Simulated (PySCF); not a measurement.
C2H3, SMILES [CH][CH2+] (connectivity only; charge and spin as stated), charge +1, multiplicity 1. Heavy atoms are numbered as in [CH2+:1][CH:2]. Hydrogens are named by the atom that carries them.

Coordinates come from a B3LYP-D3(BJ)/def2-TZVP optimisation.

The numbers are results of PySCF with M06-2X/def2-TZVPD, not measurements.

ESP charges are fitted to the potential on shells at 1.4 to 2.0 van der Waals radii. Atomic charges (e), one atom of each kind:

| atom | IAO | meta-Löwdin | ESP fit |
|---|---|---|---|
| C1 (CH2) | -0.24 | [?] | -0.51 |
| C2 (CH) | 0.30 | [?] | 0.38 |
| H on C2 | 0.31 | [?] | 0.30 |
| H on C1 | 0.32 | [?] | 0.41 |

### Question
Complete the blanks. (Estimate from the structure and the level; the computed values follow.)

### Answer

- C1 (CH2), meta-Löwdin: -0.17
- C2 (CH), meta-Löwdin: 0.33
- H on C2, meta-Löwdin: 0.27
- H on C1, meta-Löwdin: 0.28
